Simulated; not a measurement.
Reactions of C₂H₉FSi₂, SMILES `CC[SiH2][SiH2]F`.

Program: an electronic-structure code. Geometries: PBE0-D4/def2-TZVP. ΔE: electronic, gas phase. CBS: MP2 limit from def2 TZ/QZ plus the TZ coupled-cluster correction, frozen cores. This one scheme is used for every species. Functionals use def2-TZVPP. For Ge outer-core shells are correlated without core-valence functions, which leaves a few kJ/mol of doubt a bond. Scalar relativity is left out up to krypton. Each species was taken in one conformer, which may not be the lowest.

```json
{"reaction": "`CC[SiH2][SiH2]F` + `CB[SiH3]` → `CB[SiH2]CC` + `F[SiH2][SiH3]`", "CCSD(T)/CBS(def2) (kJ/mol)": "?"}
{"reaction": "`CC[SiH2][SiH2]F` + `O[SiH3]` → `O[SiH2][SiH2][SiH2]F` + `CC`", "CCSD(T)/CBS(def2) (kJ/mol)": "-13"}
{"reaction": "`CC[SiH2][SiH2]F` + `[OH][GeH3]` → `F[SiH2][O][GeH3]` + `CC[SiH3]`", "CCSD(T)/CBS(def2) (kJ/mol)": "-141"}
{"reaction": "`CC[SiH2][SiH2]F` + `C=[CH][AlH][OH]` → `CC[SiH2][SiH3]` + `[OH][AlH]/[CH]=C/F`", "CCSD(T)/CBS(def2) (kJ/mol)": "176"}
{"reaction": "`CC[SiH2][SiH2]F` + `[BH2][GeH2][OH]` → `[BH2][GeH2][O][SiH2]F` + `CC[SiH3]`", "CCSD(T)/CBS(def2) (kJ/mol)": "-138"}
{"reaction": "`CC[SiH2][SiH2]F` + `CO[SiH2]S` → `CO[SiH2]S[SiH2]F` + `CC[SiH3]`", "CCSD(T)/CBS(def2) (kJ/mol)": "?"}
{"reaction": "`CC[SiH2][SiH2]F` + `OCO` → `OCO[SiH2]F` + `CC[SiH3]`", "CCSD(T)/CBS(def2) (kJ/mol)": "-115"}
{"reaction": "`CC[SiH2][SiH2]F` + `[NH2][Ge][SH]` → `C[S][Ge][NH2]` + `C[SiH2][SiH2]F`", "CCSD(T)/CBS(def2) (kJ/mol)": "?"}
{"reaction": "`CC[SiH2][SiH2]F` + `BC` → `CB[SiH2]CC` + `F[SiH3]`", "CCSD(T)/CBS(def2) (kJ/mol)": "13"}
{"reaction": "`CC[SiH2][SiH2]F` + `CS[SiH](O)F` → `CO[SiH](F)SC` + `C[SiH2][SiH2]F`", "CCSD(T)/CBS(def2) (kJ/mol)": "46"}
```

Problem. Fill in the missing values. (Best estimate.)

Solution. The calculation gave: `CC[SiH2][SiH2]F` + `CB[SiH3]` → `CB[SiH2]CC` + `F[SiH2][SiH3]`: +1.9 kJ/mol; `CC[SiH2][SiH2]F` + `CO[SiH2]S` → `CO[SiH2]S[SiH2]F` + `CC[SiH3]`: -82.0 kJ/mol; `CC[SiH2][SiH2]F` + `[NH2][Ge][SH]` → `C[S][Ge][NH2]` + `C[SiH2][SiH2]F`: +4.7 kJ/mol.

Largest T1 diagnostic: 0.014, for `[NH2][Ge][SH]`.

Wall-clock times of runs on species here (5 to 16 atoms): PBE0-D4/def2-TZVPP single point (26 runs), 0.4 to 12 s each on 2 to 4 threads, plus one NVIDIA H100 GPU for 2 of the runs; PBE0-D4/def2-TZVP vibrational analysis (16 runs), 7.5 s to 6.6 min each on 2 to 4 threads, plus one NVIDIA H100 GPU for one of the runs. They ran on various AMD EPYC, Arm Neoverse and Intel Xeon processors (where recorded). Some hosts and some GPUs were shared, so the times are rough. The program was a development build.
